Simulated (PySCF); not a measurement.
C2H5AlO4 (SMILES CC(=O)[O][Al]([OH])[OH]), singlet, at a GFN2-xTB geometry (such geometries of metal compounds can be far from the true shape). Base run: PySCF with CASSCF(6,5)/STO-3G.

Input for PySCF:
```python
from pyscf import gto, scf, mcscf
import numpy

mol = gto.M(
    atom='''
Al    0.30344257    0.70796858    0.58723467
O    -1.07162422   -0.58062803    0.25010521
C    -0.40342170   -0.88979692   -0.76907725
C    -0.86639653   -1.98915525   -1.66976546
O     0.66329726   -0.27235605   -1.01693563
H    -0.47828943   -1.83705887   -2.67255517
H    -1.95158860   -2.03593258   -1.67048727
H    -0.47858183   -2.92971960   -1.28140563
O     1.26932904    0.09676744    1.76059812
H     1.83277449    0.01249341    2.51157858
O    -0.19208646    2.23863425    0.28171957
H    -0.60148369    3.00099809   -0.09202284
''',
    basis='sto-3g',
    verbose=3,
)

mf = scf.RHF(mol)
mf.kernel()
mc = mcscf.CASSCF(mf, 5, 6)
mc.fix_spin_(ss=0.0)
mc.kernel()
occ = numpy.linalg.eigvalsh(mc.fcisolver.make_rdm1(mc.ci, mc.ncas, mc.nelecas))[::-1]
ss = mc.fcisolver.spin_square(mc.ci, mc.ncas, mc.nelecas)[0]
print('natural occupations', occ.round(4), ' <S^2>', round(ss, 4))
```

Variants of this job, named by their change:

```json
[
 {"change": "base", "ΔE vs base (kcal/mol)": "0.000", "natural occupations": "2.00 1.99 1.98 0.02 0.01", "<S^2> of the state": "0.00", "outcome": "converged"},
 {"change": "active space = 4 electrons, 5 orbitals", "ΔE vs base (kcal/mol)": "0.494", "natural occupations": "1.99 1.98 0.02 0.01 0.00", "<S^2> of the state": "0.00", "outcome": "converged"},
 {"change": "orbitals = fixed (CASCI)", "ΔE vs base (kcal/mol)": "[?]", "natural occupations": "2.00 2.00 2.00 0.00 0.00", "<S^2> of the state": "0.00", "outcome": "converged"},
 {"change": "solver = newton", "ΔE vs base (kcal/mol)": "-7.85", "natural occupations": "2.00 1.98 1.93 0.07 0.02", "<S^2> of the state": "0.00", "outcome": "converged"},
 {"change": "state_average = 2 states", "ΔE vs base (kcal/mol)": "-", "natural occupations": "-", "<S^2> of the state": "-", "outcome": "not converged"},
 {"change": "active space = 2 electrons, 3 orbitals", "ΔE vs base (kcal/mol)": "7.84", "natural occupations": "1.98 0.02 0.00", "<S^2> of the state": "0.00", "outcome": "converged"},
 {"change": "start = MP2 natural orbitals", "ΔE vs base (kcal/mol)": "-20.81", "natural occupations": "1.98 1.98 1.94 0.08 0.02", "<S^2> of the state": "0.00", "outcome": "converged"},
 {"change": "active space = 4 electrons, 4 orbitals", "ΔE vs base (kcal/mol)": "-", "natural occupations": "-", "<S^2> of the state": "-", "outcome": "not converged"},
 {"change": "correction = SC-NEVPT2", "ΔE vs base (kcal/mol)": "-169.8", "natural occupations": "2.00 1.99 1.98 0.02 0.01", "<S^2> of the state": "0.00", "outcome": "converged"},
 {"change": "orbitals = fixed (CASCI); correction = SC-NEVPT2", "ΔE vs base (kcal/mol)": "[?]", "natural occupations": "2.00 2.00 2.00 0.00 0.00", "<S^2> of the state": "0.00", "outcome": "converged"},
 {"change": "fix_spin_ = off", "ΔE vs base (kcal/mol)": "0.000", "natural occupations": "2.00 1.99 1.98 0.02 0.01", "<S^2> of the state": "0.00", "outcome": "converged"}
]
```

Q: Complete the blanks.

A: 
- orbitals = fixed (CASCI), ΔE vs base (kcal/mol): 18.30
- orbitals = fixed (CASCI); correction = SC-NEVPT2, ΔE vs base (kcal/mol): -163.1

Active orbitals are taken around the Fermi level unless the row says otherwise; CASSCF can end in different local minima, and two programs can end on different orbitals. State-averaged rows give the lowest state.
